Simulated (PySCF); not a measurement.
A mixed set of molecules. The calculation used TDDFT wB97X-D/def2-SVPD, vertical, gas phase, core orbitals frozen in the response in PySCF. Geometries: GFN2-xTB; one conformer of each isolated species. Triplets are in the Tamm–Dancoff approximation. 'Strongest' means the level of largest summed f among the lowest 8 singlets; it needn't be the same kind of state in each.

Question: Rank by computed lowest triplet energy, lowest first.
A. `CC(C)C(=C)[SiH3]`
B. `O=S(Cl)(=O)[C@H](C(F)F)F`
C. `C[C@@H]1NC(=O)[Si@H]1N`
D. `C[C@@H]1C[SiH2][C@@H]1C`

Answer: C (4.00 eV), A (4.32 eV), B (5.45 eV), D (6.28 eV).

| SMILES | T1 (eV) | f (strongest) | f (S1) | strongest (eV) | α (au) | S1 mainly |
| --- | --- | --- | --- | --- | --- | --- |
| C[C@@H]1NC(=O)[Si@H]1N | 4.00 | 0.06 | 0.003 | 6.07 | 78.7 | H→L (78%) |
| C=C([SiH3])C(C)C | 4.32 | 0.27 | 0.001 | 6.81 | 87.7 | H-1→L (94%) |
| O=S(=O)(Cl)[C@@H](F)C(F)F | 5.45 | 0.11 | 0.004 | 8.11 | 67.5 | H→L (96%) |
| C[C@@H]1C[SiH2][C@@H]1C | 6.28 | 0.06 | 0.043 | 7.30 | 84.1 | H→L (84%) |

H and L stand for HOMO and LUMO.

Time and hardware: 4 timed runs behind this (TDDFT wB97X-D/def2-SVPD; inputs of 11 to 18 atoms) took 80 s to 2.2 min of wall time each, on one thread of Arm Neoverse N1 or Intel Xeon at 2.5 GHz (where recorded). Some hosts were shared, so the times are rough.
